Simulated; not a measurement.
Born–Oppenheimer molecular dynamics of H7N3Si (11 atoms, charge 0, multiplicity 1). It starts from a relaxed structure.

These are results of RKS PBE-D4/6-31G* in the program, not measurements.

```
ensemble             : NVT, Nosé–Hoover chain
time step            : 0.5 fs
steps asked          : 100
set temperature      : 300 K
thermostat           : time constant 50 fs, chain length 1
temperature schedule : 25 steps to 300 K, then 75 steps to 600 K
seed                 : 208809
```

First frame:

```xyz
11
Properties=species:S:1:pos:R:3
Si -0.013 -0.016 -0.063
H 0.030 -0.248 1.426
N 1.673 0.180 -0.473
H 2.354 -0.397 0.021
H 1.935 0.283 -1.455
N -0.750 1.393 -0.762
H -1.764 1.478 -0.706
H -0.294 2.292 -0.614
N -1.036 -1.313 -0.628
H -0.954 -2.220 -0.168
H -1.176 -1.431 -1.633
```

**Question.** What does the run give?

**Answer.** The run went to its last step.

```yaml
steps_done: 100
time_covered: 50 fs
mean_temperature_over_the_second_half: 176 K
spread_of_the_potential_energy_over_the_second_half: 3.7 meV per atom
mean_potential_energy_of_the_second_half_above_the_start: 18.5 meV per atom
```

The conserved energy stayed within 0.23 meV per atom of its start (net change 0.21 meV per atom), so the integration is sound. The schedule's set-point averaged 500 K over the second half and the system 176 K, so it lags behind the ramp. A run of 0.05 ps of so small a system gives no equilibrium averages.

**Question.** What happens to the structure?

**Answer.** The same pairs are bonded in the first frame and the last. Pairs count as bonded within 1.25 times the sum of covalent radii (0.12 Å more for H–H). The details hang on the random start.

**Question.** How do temperature and energy run in time?

**Answer.** 
| time (fs) | T (K) | potential energy less start (eV) | conserved less start (meV/atom) |
| --- | --- | --- | --- |
| 0 | 300 | 0.000 | 0.00 |
| 4 | 176 | 0.145 | 0.10 |
| 8 | 106 | 0.228 | 0.14 |
| 12 | 95 | 0.244 | 0.18 |
| 16 | 95 | 0.246 | 0.19 |
| 20 | 195 | 0.135 | 0.11 |
| 24 | 166 | 0.176 | 0.06 |
| 28 | 127 | 0.227 | 0.08 |
| 32 | 198 | 0.154 | 0.08 |
| 36 | 153 | 0.219 | 0.18 |
| 40 | 190 | 0.192 | 0.20 |
| 44 | 205 | 0.196 | 0.18 |
| 48 | 188 | 0.234 | 0.15 |

The run took 4.7 min on 1 thread of Arm Neoverse V1 (shared host), peak memory 0.11 GiB.
